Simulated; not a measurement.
A structure relaxed at PBE-D4/def2-SVP, charge 0, singlet:

Cartesian coordinates in Å:
```
Nb 0.185 0.213 -0.230
S -1.176 -1.072 0.906
O -0.631 1.894 -0.513
C -1.772 2.707 -0.225
C -1.884 2.922 1.283
C -3.022 2.075 -0.833
H -1.577 3.686 -0.721
H -2.058 1.953 1.795
H -2.726 3.603 1.522
H -0.953 3.369 1.685
H -2.897 1.934 -1.925
H -3.213 1.086 -0.369
H -3.909 2.720 -0.665
O 0.571 -0.597 -1.893
C 0.388 -1.763 -2.702
C -1.090 -1.920 -3.051
C 0.967 -2.983 -1.988
H 0.967 -1.575 -3.635
H -1.685 -2.079 -2.128
H -1.245 -2.788 -3.723
H -1.470 -1.013 -3.562
H 2.035 -2.821 -1.742
H 0.413 -3.171 -1.045
H 0.890 -3.885 -2.627
O 1.781 0.438 0.755
C 2.475 0.110 1.962
C 2.688 -1.401 2.040
C 1.712 0.668 3.162
H 3.464 0.617 1.889
H 1.710 -1.922 2.089
H 3.276 -1.669 2.941
H 3.236 -1.764 1.147
H 1.572 1.763 3.061
H 0.713 0.191 3.235
H 2.265 0.475 4.104
```

**Question.** Give its formula, name or SMILES and point group.

**Answer.** NbS(OiPr)3 (C9H21NbO3S). Point group Cs (tolerance 0.1 Å).

**Question.** Summarise the bond lengths by kind (pairs closer than 1.2 times the sum of covalent radii, bridged metal pairs left out).

**Answer.** 6 × C–C 1.53 Å; 3 × Nb–O 1.89 Å; 3 × C–O 1.43 Å; 1 × Nb–S 2.19 Å; 21 × C–H 1.11 Å. The metal has 4 neighbours: S 2.19 Å, O 1.89 Å, O 1.89 Å, O 1.89 Å.

In the def2 sets Nb takes a core potential; there is no spin–orbit coupling.

The PBE-D4/def2-SVP relaxation behind this (35 atoms in its input) took 22 s of wall time on one NVIDIA H100 GPU, with 2 threads of AMD EPYC 7R13. Launch command: `dft run in.yaml --threads 2 --pin off --events-out ev --progress --plain --max-ram 22528MiB --backend cuda --devices 0, --max-vram 18GiB`. The host and GPU were shared, and the program was a development build.
